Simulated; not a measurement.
Nb I, 41 electrons, occupied as [Ar] 3d10 4s2 4p4 4d4 5s1 4f2 (not the ground configuration).

All-electron calculation, Dirac Kohn-Sham, BP86, spin-unpolarised, spherical densities, point nucleus; open shells are shared between the two j in proportion to 2j + 1. Program: a radial shooting solver on a logarithmic mesh with Libxc functionals.

Energy parts (eV):
part                       energy
total                 -103886.935
kinetic                107540.288
electron-nucleus      -250096.685
Hartree                 41904.529
exchange-correlation    -3235.066

Orbitals (lengths in bohr, moments of r in powers of bohr; <r^-3> diverges for s and p1/2):
orbital,occ.,eigenvalue (eV),<r^-3>,<1/r>,<r^4>,<r>,small-component weight
1s1/2,2,-18827.87,-,42.41,7.983e-06,0.03609,2.23e-02
2s1/2,2,-2652.055,-,9.627,0.001490,0.1577,4.56e-03
2p1/2,2,-2435.829,-,9.603,0.0009942,0.1346,4.56e-03
2p3/2,4,-2339.968,2212,9.166,0.001107,0.1390,4.42e-03
3s1/2,2,-460.6325,-,3.277,0.07853,0.4428,1.20e-03
3p1/2,2,-379.1849,-,3.174,0.08223,0.4383,1.15e-03
3p3/2,4,-363.6453,363.2,3.069,0.09001,0.4488,1.11e-03
3d3/2,4,-219.7814,52.28,2.874,0.09743,0.4303,9.94e-04
3d5/2,6,-216.8861,49.96,2.847,0.1003,0.4338,9.83e-04
4s1/2,2,-77.1657,-,1.202,3.197,1.136,2.74e-04
4p1/2,1.33333,-54.0568,-,1.089,4.794,1.239,2.32e-04
4p3/2,2.66667,-51.7776,53.45,1.060,5.236,1.266,2.24e-04
4d3/2,1.6,-18.0048,4.550,0.7810,20.57,1.693,1.30e-04
4d5/2,2.4,-17.7589,4.335,0.7746,21.19,1.706,1.29e-04
5s1/2,1,-13.0892,-,0.4462,135.6,2.914,5.21e-05
5p1/2,0,-8.1554,-,0.3721,289.4,3.478,3.77e-05
5p3/2,0,-7.8682,6.749,0.3638,314.7,3.551,3.64e-05
6s1/2,0,-3.0260,-,0.1778,4606,7.147,1.05e-05
4f5/2,0.857143,-0.6222,0.004472,0.1200,21540,10.01,3.27e-06
4f7/2,1.14286,-0.6222,0.004466,0.1200,21540,10.01,3.27e-06

The highest occupied level is 4f7/2 at -0.622 eV. The configuration is held as typed, so some empty levels lie below it. The density falls to 0.001 e/bohr^3 at r = 4.31 bohr. Summed over all electrons, <r^2> = 268.4 bohr^2, which gives a Langevin (diamagnetic) susceptibility term of -213 x 10^-6 cm^3/mol.

The calculation behind this took 0.2 s of wall time on one thread (processor not recorded).
